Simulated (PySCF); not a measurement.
Cartesian coordinates (Å):
SMILES: C=C[C][SiH3]
```xyz
10

C     -1.9397    -0.5116     0.1846
C     -1.1453     0.3595    -0.5297
C      0.2080     0.4695    -0.4177
Si     1.8970     0.1607     0.1477
H     -3.0115    -0.5362     0.0347
H     -1.5108    -1.1911     0.9110
H     -1.6444     1.0172    -1.2460
H      1.9472    -0.9556     1.1360
H      2.7564    -0.1972    -1.0111
H      2.4430     1.3849     0.7904
```
Charge 0, spin multiplicity 3.

Q: What dipole moment, total energy and highest occupied spin orbital does PySCF with PBE0-D3(BJ)/def2-TZVP give?

A: 
| Quantity | Value |
|---|---|
| dipole moment | 0.87 D |
| total energy | -11076.96 eV |
| highest occupied spin orbital | -6.25 eV |
